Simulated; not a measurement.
Input (wB97X/def2-TZVPD):

Input:
```yaml
crystal:
  periodic: [false, false, false]
  atoms:
    - {symbol: Ag, position_ang: [-0.00000000, -0.00000000, -0.34334467]}
    - {symbol: F, position_ang: [0.00000000, 0.00000000, 1.79302218]}
basis:
  gaussian:
    orbitals: def2-TZVPD
hamiltonian:
  xc: {name: wB97X}
total_charge: -1
magnetization: {spin_polarized: true, initial_magnetization: 1}
```

End of the output:

```
integrals: 0.03 GiB planned
555 factors; their error is unknown
integrals: 0.06 GiB planned
132 factors; integrals over basis functions are off by at most 3.7e-5 eV
mean field: 0.34 GiB planned
mean field evaluation 1: about -6717.7316 eV, gradient 1.6e1 eV
mean field evaluation 2: about -6717.9251 eV, gradient 1.7e1 eV
mean field evaluation 4: about -6718.7516 eV, gradient 1.4e0 eV
mean field evaluation 8: about -6718.8247 eV, gradient 1.9e-1 eV
mean field evaluation 16: about -6718.8478 eV, gradient 1.2e-3 eV
mean field -6718.84777212 eV, -246.9131014268 hartree, gradient 4.7e-5 eV, S^2 0.751789; 0 other end points of the search recorded, 0 dependent functions left out
reference -6718.84776181 eV, -246.9131010480 hartree; 15, 14 occupied and 65, 66 virtual orbitals, 555 factors
Total energy: -6718.84776181 eV, -246.9131010480 hartree
```
